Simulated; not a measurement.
The gradient vanishes at this geometry of HfH(OH)3 (point group C3).

```xyz
8

Hf     0.0455    -0.1889    -0.2215
O      1.3644    -0.6648     1.1189
H      2.1445    -0.4490     1.6415
O      0.3242     1.5672    -0.9963
H     -0.0111     2.4322    -1.2567
O     -1.7835    -0.5100     0.3389
H     -2.4191    -0.8009     1.0018
H      0.3349    -1.3860    -1.6269
```
Charge 0, spin multiplicity 1.

Question: Minimum or saddle, according to PBE/def2-TZVP with def2 ECPs, restricted?

Answer: Minimum. Modes (cm⁻¹): 135, 150, 150, 218, 275, 275, 319, 319, 337, 524, 524, 668 (the lowest ones). Spin–orbit coupling is left out, which matters for heavy atoms.
